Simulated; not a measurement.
The numbers below are computed, except where a source is named.
Problem. Spin polarisation of the 6d3 shell in Sg+. Start: [Rn] 5f14 6d(up 1.5, down 1.5) 7s2; electrons of 6d are moved from spin down to spin up, other shells keep equal spins. Code: a radial shooting solver on a logarithmic mesh with Libxc functionals. Model: non-relativistic Kohn-Sham, PBEsol, spin-polarised, spherical densities, point nucleus. Estimate the energy gained and the exchange splitting at a moment of 3 Bohr magnetons.

Solution. At moment 3 the spin-polarisation energy is -1.356 eV and the 6d exchange splitting 1.821 eV, that is 0.607 eV per Bohr magneton; E = -I m^2/4 would give I = 0.603 eV.

Run times: two timed runs behind this took 0.31 s of wall time each, on one thread (processor not recorded).
